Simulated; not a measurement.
`CCB(Cl)Cl` + H₂ → `ClBCl` + `CC` at 600 K and 1 bar (hydrogenolysis of a B–C bond).

Program: an electronic-structure code. Geometries: PBE0-D4/def2-TZVP. ΔE: electronic, gas phase. CBS: def2 TZ/QZ extrapolation, frozen cores. Each species was taken in one conformer, which may not be the lowest.

```json
{"species": "`CCB(Cl)Cl`", "CCSD(T)/CBS energy (Eh)": "-1023.55650", "H − E (kJ/mol)": "245.0", "S (J/(mol·K))": "428.6"}
{"species": "H₂", "CCSD(T)/CBS energy (Eh)": "-1.17463", "H − E (kJ/mol)": "43.9", "S (J/(mol·K))": "150.8"}
{"species": "`ClBCl`", "CCSD(T)/CBS energy (Eh)": "-945.02147", "H − E (kJ/mol)": "68.4", "S (J/(mol·K))": "308.2"}
{"species": "`CC`", "CCSD(T)/CBS energy (Eh)": "-79.71389", "H − E (kJ/mol)": "228.8", "S (J/(mol·K))": "274.9"}
```

H − E and S are ideal-gas, rigid-rotor, harmonic terms from PBE0-D4/def2-TZVP, for one conformer and one mirror image of each species. 1 Eh = 2625.50 kJ/mol, R = 8.31446 J/(mol·K).

Q: By hand: ΔE, ΔH, ΔS and ΔG.

A: ΔE = (-945.02147) + (-79.71389) − (-1023.55650) − (-1.17463) = -0.00423 Eh = -11.1 kJ/mol. Δ(H − E) = 68.4 + 228.8 − 245.0 − 43.9 = 8.3, so ΔH = -2.8 kJ/mol. ΔS = 308.2 + 274.9 − 428.6 − 150.8 = 3.7 J/(mol·K). ΔG = -2.8 − 600 × (3.7)/1000 = -5.0 kJ/mol.

Q: By hand: the equilibrium constant, and the temperature at which ΔG would vanish if ΔH and ΔS stayed fixed.

A: log₁₀ K = −ΔG/(RT ln 10) = 0.4. ΔH and −TΔS have one sign here, so there is no such temperature. One of them is within its doubt of zero, so this could turn.

TΔS isn't small against ΔH here. The sign of ΔG lies within the doubt. A doubt of 5 kJ/mol in ΔE shifts log₁₀ K by 0.4 here. Other conformers and mirror images would add mixing entropy, several J/(mol·K) or more a flexible species. Modes under 60 cm⁻¹, often nearly free rotors, make the harmonic entropy too high. These are equilibria of isolated gas molecules and say nothing of rates. Largest T1 diagnostic: 0.012 (customary marks: 0.02 for closed shells, 0.045 for open ones).

Wall times of runs on species here (2 to 10 atoms): PBE0-D4/def2-TZVP relaxation (4 runs), 0.15 to 32 s each; PBE0-D4/def2-TZVP vibrational analysis (4 runs), 0.15 s to 2.4 min each. They ran on 2 to 4 threads of AMD EPYC 7R13 or Arm Neoverse V1 (where recorded). Some hosts were shared, and the program was a development build.
